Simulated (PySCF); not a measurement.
# Polarisability and C₆ of Ra²⁺ (radium, charge +2)

[Rn], closed-shell 1S. All numbers are calculated (PySCF 2.14, scalar relativity by spin-free X2C-1e, in ANO-RCC-VTZP (9s8p5d3f2g, 97 functions)). Coupled (time-dependent) response in atomic units; α is the mean over directions. The basis has no added diffuse functions, which lowers α and C₆.

```
method  mean α (bohr³)  C₆ (like pair)  S(−4)
PBEsol           12.57           107.1  19.35
```

S(−4) is the Cauchy moment in α(ω) = α(0) + S(−4) ω² + …

α(iu) at PBEsol:

```csv
u (hartree),α(iu) (bohr³)
0,12.57
0.0500,12.52
0.100,12.38
0.200,11.85
0.300,11.08
0.500,9.251
0.750,7.151
1.00,5.555
1.50,3.570
2.00,2.491
3.00,1.428
5.00,0.6557
```

A single London oscillator, α(iu) = α/(1 + u²/ω²), gives C₆ = (3/4) ω α². Matching the computed C₆ needs ω = 4 × 107.1 / (3 × 12.57²) = 0.904 hartree.

For an ion, C₆ is the dispersion term alone; charge-induced terms of lower order in 1/R come first.

Spin-orbit coupling, which splits the p, d and f shells strongly at this Z, is absent.
